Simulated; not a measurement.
The silver ion Ag3+, 44 electrons, occupied as [Ar] 3d10 4s2 4p5.5 4d8 5s0.5 (fractional occupations, a model configuration).

Calculated with a radial shooting solver on a logarithmic mesh with Libxc functionals: Dirac Kohn-Sham, AM05, spin-unpolarised, spherical densities, point nucleus; open shells are shared between the two j in proportion to 2j + 1.

Energy parts (hartree):
part                        energy
total                  -5308.91211
kinetic                 5555.05847
electron-nucleus      -12811.87765
Hartree                 2091.11934
exchange-correlation    -143.21226

Orbitals (lengths in bohr, moments of r in powers of bohr; <r^-3> diverges for s and p1/2):
orbital     occ.  eigenvalue (hartree)  <r^-3>
1s1/2          2             -930.8873       -
2s1/2          2             -138.4385       -
2p1/2          2             -128.8097       -
2p3/2          4             -122.3778    3491
3s1/2          2             -26.67683       -
3p1/2          2             -22.84595       -
3p3/2          4             -21.70976   626.9
3d3/2          4             -14.91531   96.42
3d5/2          6             -14.68617   90.76
4s1/2          2              -5.03195       -
4p1/2    1.83333              -3.80893       -
4p3/2    3.66667              -3.61316   108.1
4d3/2        3.2              -1.72288   11.11
4d5/2        4.8              -1.69711   10.37
5s1/2        0.5              -1.19295       -
5p1/2          0              -0.91531       -
5p3/2          0              -0.89010   14.03

The highest occupied level is 5s1/2 at -32.462 eV. Summed over all electrons, <r^2> = 27.80 bohr^2, which gives a Langevin (diamagnetic) susceptibility term of -22 x 10^-6 cm^3/mol.

The calculation behind this took 0.18 s on one thread (processor not recorded).
